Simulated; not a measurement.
System: trihydroxysilane, sum formula H₄SiO₃, net charge 0, singlet state. 
Geometry from a B3LYP-D3(BJ)/def2-TZVP optimisation:
```
Si
O 1 1.6348
H 2 0.9613 1 118.22
O 1 1.6377 2 109.18 3 45.11
H 4 0.9606 1 117.30 2 -147.25
O 1 1.6461 2 114.28 3 -72.19
H 6 0.9602 1 118.55 2 -64.93
H 1 1.4697 2 104.43 3 166.63
```

Parts of the frozen-core correlation energy in cc-pV(Q+d)Z (hartree). Frozen orbitals: 8; correlated occupied orbitals by spin: 13 and 13; virtual: 328 and 328. Spin-orbit coupling is left out. Non-relativistic.

| term | value |
|---|---|
| reference (HF) | -516.15557 |
| MP2 opposite-spin | (withheld) |
| MP2 same-spin | (withheld) |
| CCSD correlation | (withheld) |
| (T) | -0.03374 |
| T1 diagnostic | 0.011 |
| largest doubles amplitude | 0.017 |

Problem. What belongs in the gaps?

Solution. 
- MP2 opposite-spin, value: -0.69331
- MP2 same-spin, value: -0.22168
- CCSD correlation, value: -0.92162
